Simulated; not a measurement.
Results of a calculation; reference values are marked as such.
Correlation energies from several functionals, in hartree. Species: Mt4+ [Rn] 5f14 6d5; H 1s1; Hg [Hg]. Code: a radial shooting solver on a logarithmic mesh with Libxc functionals. Model: non-relativistic Kohn-Sham, PBE, spin-polarised, spherical densities, point nucleus. Every spin shell is full or empty, so the densities are truly spherical. Functionals are evaluated on that one density, not self-consistently.

PW92: Mt4+ -11.601; H -0.021956; Hg -8.3220
VWN5: Mt4+ -11.646; H -0.021915; Hg -8.3557
PZ: Mt4+ -11.612; H -0.022096; Hg -8.3288
Wigner: Mt4+ -5.6431; H 0; Hg -4.3261
Chachiyo: Mt4+ -11.485; H -0.021983; Hg -8.2303
PBE: Mt4+ -7.0154; H -0.0057073; Hg -4.9026
PBEsol: Mt4+ -7.7940; H -0.0076592; Hg -5.4878
LYP: Mt4+ -5.9026; H 0; Hg -4.3443
P86: Mt4+ -7.8343; H -0.0023858; Hg -5.5101
PW91: Mt4+ -7.5027; H -0.0063223; Hg -5.2576
OP (B88): Mt4+ -5.8282; H 0; Hg -4.2556
TPSS: Mt4+ -7.0079; H 0; Hg -4.9011
SCAN: Mt4+ -7.0544; H 0; Hg -4.9442
r2SCAN: Mt4+ -7.0526; H 0; Hg -4.9599
B95: Mt4+ -8.8045; H 0; Hg -6.0735

Run times: 3 timed runs behind this took 0.06 to 0.34 s of wall time each, on one thread (processor not recorded).
